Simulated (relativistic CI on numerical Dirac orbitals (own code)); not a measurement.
## Energy levels of Fl XLIII

Calculated at this level of theory: Dirac-Coulomb-Breit CI, orbitals from a KLI potential per configuration, QED by a radiative potential, unscaled Slater integrals (own radial code, finite nucleus).

Configurations in the expansion (outside the closed core [Kr] 4d10 4f14): 5s2 5p6 5d4, 5s2 5p6 5d3 5f, 5s2 5p5 5d5, 5s2 5p6 5d3 5g, 5s2 5p6 5d3 6s, 5s 5p6 5d5, 5s2 5p6 5d2 5f 6s, 5s2 5p6 5d3 6p, 5s 5p6 5d4 5f, 5s2 5p6 5d2 6s 6p, 5s2 5p6 5d2 6s2, 5s2 5p6 5d 5f 6s2, 5s2 5p6 5d 5g 6s2, 5s2 5p6 5d 6s2 6p, 5p6 5d6, 5p5 5d7. Double excitations out of closed p, d and f shells are left out; levels of such configurations are missing from the list, as are those of other unlisted configurations, and high levels can miss mixing partners.

The lowest level is 5s2 5p6 5d4 3P_0, with 61 % of that term; Hund's rules for 5s2 5p6 5d4 give 5D with J = 0, of which the calculation keeps J, while another term leads.

| No. | Configuration | Term | J | E (cm⁻¹) | % | Landé g | Lifetime (s) |
| --- | --- | --- | --- | --- | --- | --- | --- |
| 1 | 5s2 5p6 5d4 | 3P | 0 | 0 | 61 |  |  |
| 2 | 5s2 5p6 5d4 | 5D | 1 | 332041 | 53 | 1.497 | 1.18e-06 |
| 3 | 5s2 5p6 5d4 | 3F | 4 | 369687 | 27 | 1.055 |  |
| 4 | 5s2 5p6 5d4 | 5D | 2 | 378559 | 24 | 1.176 | 1.90e-04 |
| 5 | 5s2 5p6 5d4 | 3F | 3 | 386944 | 32 | 1.096 | 2.50e-02 |
| 6 | 5s2 5p6 5d4 | 5D | 2 | 688296 | 60 | 1.344 | 7.18e-07 |
| 7 | 5s2 5p6 5d4 | 5D | 0 | 689547 | 68 |  | 5.49e-07 |
| 8 | 5s2 5p6 5d4 | 3H | 4 | 701089 | 41 | 1.136 | 1.18e-06 |
| 9 | 5s2 5p6 5d4 | 5D | 3 | 704435 | 48 | 1.197 | 1.18e-06 |
| 10 | 5s2 5p6 5d4 | 3H | 5 | 717563 | 66 | 1.086 | 2.44e-06 |
| 11 | 5s2 5p6 5d4 | 1I | 6 | 728637 | 56 | 1.068 | 1.03e-03 |
| 12 | 5s2 5p6 5d4 | 3D | 1 | 729934 | 46 | 1.033 | 1.33e-06 |
| 13 | 5s2 5p6 5d4 | 3F | 3 | 737452 | 45 | 1.047 | 1.92e-06 |
| 14 | 5s2 5p6 5d4 | 3G | 4 | 743269 | 51 | 1.036 | 6.01e-06 |
| 15 | 5s2 5p6 5d4 | 3F | 2 | 746098 | 34 | 1.069 | 3.88e-06 |
| 16 | 5s2 5p6 5d4 | 3F | 2 | 782097 | 55 | 0.963 | 1.17e-06 |
| 17 | 5s2 5p6 5d4 | 3F | 4 | 796753 | 64 | 1.174 | 4.19e-06 |
| 18 | 5s2 5p6 5d4 | 1D | 2 | 833561 | 52 | 1.085 | 1.90e-05 |
| 19 | 5s2 5p6 5d4 | 1S | 0 | 883374 | 58 |  | 4.76e-06 |
| 20 | 5s2 5p6 5d4 | 5D | 4 | 1058913 | 43 | 1.185 | 6.04e-07 |
| 21 | 5s2 5p6 5d4 | 3F | 3 | 1060973 | 39 | 1.236 | 5.44e-07 |
| 22 | 5s2 5p6 5d4 | 3D | 1 | 1074812 | 43 | 1.069 | 4.55e-07 |
| 23 | 5s2 5p6 5d4 | 3G | 5 | 1083015 | 65 | 1.138 | 1.07e-06 |
| 24 | 5s2 5p6 5d4 | 3H | 6 | 1086223 | 56 | 1.089 | 1.31e-06 |
| 25 | 5s2 5p6 5d4 | 3F | 2 | 1102941 | 45 | 1.055 | 7.17e-07 |
| 26 | 5s2 5p6 5d4 | 3D | 3 | 1109337 | 37 | 1.087 | 9.39e-07 |
| 27 | 5s2 5p6 5d4 | 1S | 0 | 1128202 | 65 |  | 1.20e-06 |
| 28 | 5s2 5p6 5d4 | 3P | 1 | 1148669 | 86 | 1.385 | 7.93e-07 |
| 29 | 5s2 5p6 5d4 | 3F | 3 | 1150932 | 62 | 1.060 | 1.08e-06 |
| 30 | 5s2 5p6 5d4 | 1G | 4 | 1153759 | 60 | 1.055 | 1.07e-06 |
| 31 | 5s2 5p6 5d4 | 1D | 2 | 1160922 | 52 | 1.121 | 1.12e-06 |
| 32 | 5s2 5p6 5d4 | 3F | 4 | 1447152 | 45 | 1.177 | 4.52e-07 |
| 33 | 5s2 5p6 5d4 | 1D | 2 | 1471675 | 28 | 1.151 | 4.44e-07 |
| 34 | 5s2 5p6 5d4 | 3P | 0 | 1539281 | 59 |  | 3.89e-07 |
| 35 | 5p5 5d5(2D) | 3F° | 4 | 1739031 | 29 | 1.304 | 5.13e-11 |
| 36 | 5p5 5d5(2D) | 3P° | 2 | 1758650 | 23 | 1.241 | 4.82e-11 |
| 37 | 5p5 5d5(2D) | 3D° | 3 | 1795217 | 30 | 1.281 | 4.75e-11 |
| 38 | 5p5 5d5(2F) | 3D° | 1 | 1845878 | 30 | 0.910 | 1.78e-12 |
| 39 | 5p5 5d5(6S) | 7P° | 4 | 2054212 | 33 | 1.352 | 5.73e-11 |
| 40 | 5d3(2D) 5f | 3H° | 4 | 2065376 | 38 | 0.831 | 5.27e-10 |
| 41 | 5d3(2D) 5f | 3F° | 2 | 2079392 | 34 | 0.881 | 4.51e-10 |
| 42 | 5s2 5p5 5d5 | 5P° | 3 | 2080971 | 21 | 1.325 | 3.93e-11 |
| 43 | 5p5 5d5(4D) | 5P° | 2 | 2082796 | 18 | 1.257 | 2.27e-11 |
| 44 | 5p5 5d5(4D) | 5F° | 5 | 2084213 | 32 | 1.258 | 4.78e-11 |
| 45 | 5p5 5d5(2G) | 3H° | 6 | 2090199 | 39 | 1.185 | 6.54e-11 |

Energies count from the lowest computed level; ° marks odd parity; lifetimes are radiative, by E1, M1, E2, M2, E3 decay to levels of this space only; some are left blank where a channel outside the calculation adds to the decay or the decay crosses a small, uncertain gap. Percentages are summed over parent terms; the parents shown are those of the largest component, closed shells are left out there.

The mean weight of the leading LS term, summed over parents, in these 45 levels is 46 %, and that of the leading jj configuration (from the same eigenvectors) 98 %, so jj coupling describes them better and the LS labels are nominal.

At this charge energies of transitions that change n are usually good to better than 1 %, and those within a shell (Δn = 0) to a few per cent.

LS names give the leading component of a level, which can be under half, so a name can repeat, a term be missing and a line seem to break the LS rules.

Run time: the run behind this took 2 s of wall time on one thread of Intel Xeon Platinum 8488C (Sapphire Rapids). The host was shared, so the time is rough.
